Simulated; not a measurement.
Q: These are the eigenvalues of the occupied orbitals of an atom or ion with whole-number occupations (hartree). Method: scalar-relativistic Kohn-Sham, exchange-only LDA, spin-polarised, spherical densities, point nucleus; computed with a radial shooting solver on a logarithmic mesh with Libxc functionals.

1s down: -4738.721
1s up: -4738.721
2s up: -902.5821
2s down: -902.5807
2p up: -737.8244
2p down: -737.8231
3s up: -232.6949
3s down: -232.6697
3p up: -187.4741
3p down: -187.4478
3d up: -150.9805
3d down: -150.9592
4s up: -62.41708
4s down: -62.39818
4p up: -47.68230
4p down: -47.66465
4d up: -33.81885
4d down: -33.79930
4f up: -19.44367
4f down: -19.41639
5s up: -15.92585
5s down: -15.83716
5p up: -11.25698
5p down: -11.14581
5d up: -6.59913
5d down: -6.46941
6s up: -4.06885
6s down: -3.94919
6p up: -2.84508
6p down: -2.75444
5f up: -2.30746

Which element is it, and in what charge state? The configuration may be excited. Open shells, if any, are filled with parallel spins first.

A: Z = 96, curium, charge +5: Cm5+ in [Rn] 5f5. The list shows which subshells hold electrons but not how many an open one holds; the 1s level, -4738.7 hartree, gives Z - s = 97.4 by -(Z - s)^2/2, which with screening and relativity narrows Z to a few neighbours, and the depths of the outer levels then fix element, charge and occupations together.

Run time: the run behind this took 0.46 s on one thread (processor not recorded).
